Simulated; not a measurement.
Starting geometry of a relaxation: SiCF4, start arrangement: direct bond, ends eclipsed.

```xyz
6

Si     0.0000     0.0000    -0.8767
C      0.0000     0.0000     0.9933
F      1.4549     0.0000    -1.7167
F     -1.4549     0.0000    -1.7167
F      1.1518     0.0000     1.6583
F     -1.1518     0.0000     1.6583
```
Charge 0, spin multiplicity 1.

Method: PBE-D3(BJ)/def2-TZVP, restricted as run.

After 7 energy evaluations the energy has fallen by 15.6 kcal/mol and the network of the start is kept, and the end is planar, 5 bonds (1 C with 3 neighbours, 4 F with 1 neighbour, 1 Si with 3 neighbours). The end point (C2v): first-order saddle, 302i cm⁻¹. The lowest imaginary mode moves mainly Si1, C2, F3, F4. The symmetry of the start probably held the run here.
Followed downhill from there, the structure relaxes by a further 10.2 kcal/mol and now the bonds are those of the previous point: three-dimensional, 5 bonds (1 C with 3 neighbours, 4 F with 1 neighbour, 1 Si with 3 neighbours) (now against before: C–Si 1.89 against 1.71 Å; sorted bond angles differing by up to 17°; F–C–Si–F torsions 54/169° against 0/180°). The end point (Cs): minimum.

Final geometry:
```xyz
6

Si     0.0000    -0.4398    -0.8928
C      0.0000     0.2040     0.8855
F      1.2929     0.1755    -1.6366
F     -1.2929     0.1755    -1.6366
F      1.0781     0.0263     1.6402
F     -1.0781     0.0263     1.6402
```

Another start of this set ends 8.59 kcal/mol lower at this level (F[C][Si](F)(F)F; Cs). Bonds are judged by distance (1.2 times the sum of covalent radii, 1.32 for bridging hydrogen, 1.5 where pieces are held stiffly; atoms across a flat four-ring of two O, N, S or halogen bridges, and doubly bridged s-block atoms, are not joined).
